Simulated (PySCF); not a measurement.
[(Me)3Ti]2S, C₆H₁₈STi₂ (singlet state).
Geometry (PBE0-D3(BJ)/def2-SVP, Å), atoms numbered from 1 in this order:
```
atom  x, y, z in Å
Ti1    1.224   -1.324   -0.026
C2     1.911   -3.171   -0.563
C3     1.526   -0.133   -1.669
C4     2.414   -0.635    1.493
S5    -0.978   -1.486    0.536
Ti6   -1.648    0.676    0.287
C7    -2.066    1.149   -1.662
C8    -0.286    2.034    0.999
C9    -3.378    0.979    1.328
H10    1.777   -3.888    0.264
H11    1.354   -3.522   -1.448
H12    2.984   -3.086   -0.811
H13    2.606   -0.183   -1.899
H14    0.956   -0.546   -2.518
H15    1.243    0.921   -1.515
H16    2.971   -1.492    1.911
H17    3.134    0.101    1.093
H18    1.814   -0.167    2.291
H19   -2.446    2.185   -1.706
H20   -2.840    0.458   -2.039
H21   -1.165    1.061   -2.291
H22   -0.415    2.086    2.094
H23    0.768    1.804    0.774
H24   -0.543    3.015    0.559
H25   -3.241    0.695    2.385
H26   -3.640    2.050    1.264
H27   -4.189    0.375    0.888
```

The closed-shell ground state was solved at several levels (PySCF, density fitting, gas phase, non-relativistic).

```
                         level  basis functions  HOMO (eV)  LUMO (eV)  gap (eV)  dipole (D)
             wB97X-D/def2-SVPD              359      -9.26      -0.40      8.86        1.44
 PBE/pcSseg-1 (pcSseg-2 on Ti)              362      -6.24      -3.19      3.05        1.25
PBE0/pcSseg-1 (pcSseg-2 on Ti)              362      -7.51      -2.13      5.38        1.42
```

(1) Estimate the row for B3LYP/pcSseg-1 (pcSseg-2 on Ti), a basis of 362 functions; the other rows only guide the guess.

(2) Over all these levels, which gives the widest orbital gap and which the narrowest?

(3) In the pcSseg-1 (pcSseg-2 on Ti) basis, how does the gap go with the fixed share of exact exchange?

(4) How far do the dipole and the HOMO energy spread over the levels?

Answers

(1) HOMO -7.24 eV, LUMO -2.35 eV, gap 4.89 eV, dipole 1.33 D.

(2) wB97X-D/def2-SVPD (range-separated hybrid) has the widest, 8.86 eV, and PBE/pcSseg-1 (pcSseg-2 on Ti) (GGA) the narrowest, 3.05 eV. Functional and basis both differ between the two, so the spread mixes both effects.

(3) PBE (0 %) 3.05 eV; B3LYP (20 %) 4.89 eV; PBE0 (25 %) 5.38 eV. Each rise in the share widens the gap here.

(4) The dipole runs from 1.25 to 1.44 D (mean 1.36 D) and the HOMO from -9.26 to -6.24 eV.

Wall times with 27 atoms in the input: B3LYP/pcSseg-1 Ti:pcSseg-2 NMR shielding, 81 s; PBE/pcSseg-1 Ti:pcSseg-2 NMR shielding, 1.8 min; PBE0/pcSseg-1 Ti:pcSseg-2 NMR shielding, 2 min; TDDFT wB97X-D/def2-SVPD, 2.8 min. They ran on 2 threads of Intel Xeon Platinum 8559C. This isn't a like-for-like benchmark. The hosts were shared with other jobs, which can slow a run.
